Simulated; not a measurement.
Reactions of C3H6ClFSi (`FC(=CCl)C[SiH3]`).

Calculated with an electronic-structure code (gas phase, PBE0-D4/def2-TZVP geometries, no zero-point term in ΔE). CBS: MP2 limit from def2 TZ/QZ plus the TZ coupled-cluster correction, frozen cores. This one scheme is used for every species, atoms too. Double bonds are as drawn, so ΔE can hold a change between cis and trans. DFT in def2-TZVPP. No spin–orbit coupling; open shells (•) take unrestricted orbitals. Spin–orbit coupling would lower the free atoms: a little for C, Cl, F, Si. For As, Se outer-core shells are correlated without core-valence functions, so the limit isn't a true one: a few kJ/mol of doubt a bond, and 10 to 20 or more in all where bonds break to atoms. Scalar relativity is left out up to krypton. Each species was taken in one conformer, which may not be the lowest.

```tsv
reaction	PBE-D4 (eV)	HF/CBS(def2) (eV)	r2SCAN-D4 (eV)	CCSD(T)/CBS(def2) (eV)
`F/C(=C/Cl)C[SiH3]` + `C=CCl` → `[SiH3]C/C=C/Cl` + `F/C=C/Cl`	0.19	0.16	0.22	0.20
`F/C(=C/Cl)C[SiH3]` → `C/C(Cl)=C(\F)[SiH3]`	0.03	0.10	0.04	0.04
`F/C(=C/Cl)C[SiH3]` → `C[SiH2]/C(Cl)=C\F`	-0.30	-0.29	-0.31	-0.33
`F/C(=C/Cl)C[SiH3]` → `C[C@]1(Cl)[SiH2][C@@H]1F`	0.69	1.09	0.75	0.76
`F/C(=C/Cl)C[SiH3]` → 3 C• + Cl• + F• + 6 H• + Si•	47.07	33.62	46.17	45.88
`F/C(=C/Cl)C[SiH3]` + H₂ → `C=C(F)C[SiH3]` + HCl	-0.78	-1.17	-0.85	-0.91
`F/C(=C/Cl)C[SiH3]` + H₂O → `OC/C(F)=C/Cl` + SiH₄	0.86	0.68	0.86	0.95
`F/C(=C/Cl)C[SiH3]` + `[SiH3][SeH]` → `[SiH3]C[Se][SiH3]` + `F/C=C/Cl`	0.34	0.38	0.40	0.32
`F/C(=C/Cl)C[SiH3]` + `O[AsH]O` → `O[AsH][SiH3]` + `OC/C(F)=C/Cl`	0.72	0.74	0.79	0.82
`F/C(=C/Cl)C[SiH3]` + H–F → `FC(F)=CCl` + `C[SiH3]`	0.40	0.26	0.36	0.59
```

Largest T1 diagnostic: 0.013, for `O[AsH]O`.

Wall-clock times of runs on species here (2 to 12 atoms): PBE-D4/def2-TZVPP single point (20 runs), 0.1 to 3.7 s each on 2 to 4 threads, plus one NVIDIA H100 GPU for 4 of the runs; PBE0-D4/def2-TZVP vibrational analysis (12 runs), 0.15 s to 1.9 min each on 2 to 4 threads. They ran on various AMD EPYC, Arm Neoverse and Intel Xeon processors (where recorded). Some hosts and some GPUs were shared, so the times are rough. The program was a development build.
